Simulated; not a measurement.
Species: Cd II. Configuration: [Ar] 3d10 4s2 4p5 4d10 5s1 6s1 (not the ground configuration).

Method: Dirac Kohn-Sham, BLYP, spin-unpolarised, spherical densities, finite nucleus; open shells fill j = l - 1/2 first; Fermi nuclear charge, rms radius 4.6087 fm; computed with a radial shooting solver on a logarithmic mesh with Libxc functionals.

Energy parts (eV):
part                       energy
total                 -152204.671
kinetic                159609.047
electron-nucleus      -368334.580
Hartree                 60724.137
exchange-correlation    -4203.275

Orbitals (lengths in bohr, moments of r in powers of bohr; <r^-3> diverges for s and p1/2):
1s1/2: occ. 2; eigenvalue (eV) -26535.72; <r^2> 0.001250; <1/r> 50.64; <r> 0.03040
2s1/2: occ. 2; eigenvalue (eV) -3957.051; <r^2> 0.02037; <1/r> 11.69; <r> 0.1313
2p1/2: occ. 2; eigenvalue (eV) -3685.943; <r^2> 0.01519; <1/r> 11.68; <r> 0.1112
2p3/2: occ. 4; eigenvalue (eV) -3493.339; <r^-3> 3753; <r^2> 0.01651; <1/r> 10.94; <r> 0.1164
3s1/2: occ. 2; eigenvalue (eV) -754.8892; <r^2> 0.1468; <1/r> 4.104; <r> 0.3581
3p1/2: occ. 2; eigenvalue (eV) -646.1737; <r^2> 0.1420; <1/r> 4.012; <r> 0.3494
3p3/2: occ. 4; eigenvalue (eV) -611.7784; <r^-3> 682.0; <r^2> 0.1509; <1/r> 3.832; <r> 0.3604
3d3/2: occ. 4; eigenvalue (eV) -419.1719; <r^-3> 105.6; <r^2> 0.1317; <1/r> 3.672; <r> 0.3326
3d5/2: occ. 6; eigenvalue (eV) -412.1806; <r^-3> 99.16; <r^2> 0.1344; <1/r> 3.625; <r> 0.3361
4s1/2: occ. 2; eigenvalue (eV) -126.0473; <r^2> 0.8641; <1/r> 1.593; <r> 0.8735
4p1/2: occ. 2; eigenvalue (eV) -90.9212; <r^2> 0.9885; <1/r> 1.476; <r> 0.9296
4p3/2: occ. 3; eigenvalue (eV) -84.9382; <r^-3> 118.6; <r^2> 1.053; <1/r> 1.418; <r> 0.9593
4d3/2: occ. 4; eigenvalue (eV) -30.7719; <r^-3> 12.05; <r^2> 1.708; <1/r> 1.118; <r> 1.198
4d5/2: occ. 6; eigenvalue (eV) -29.9951; <r^-3> 11.18; <r^2> 1.752; <1/r> 1.103; <r> 1.213
5s1/2: occ. 1; eigenvalue (eV) -18.4727; <r^2> 6.607; <1/r> 0.5333; <r> 2.418
6s1/2: occ. 1; eigenvalue (eV) -5.4534; <r^2> 38.92; <1/r> 0.2151; <r> 5.912

The highest occupied level is 6s1/2 at -5.453 eV. The electron density at the nucleus is 1.596e+05 e/bohr^3. The density falls to 0.001 e/bohr^3 at r = 4.01 bohr. Summed over all electrons, <r^2> = 72.39 bohr^2, which gives a Langevin (diamagnetic) susceptibility term of -57.3 x 10^-6 cm^3/mol.

Run time: the calculation behind this needed 0.14 s on one thread (processor not recorded).
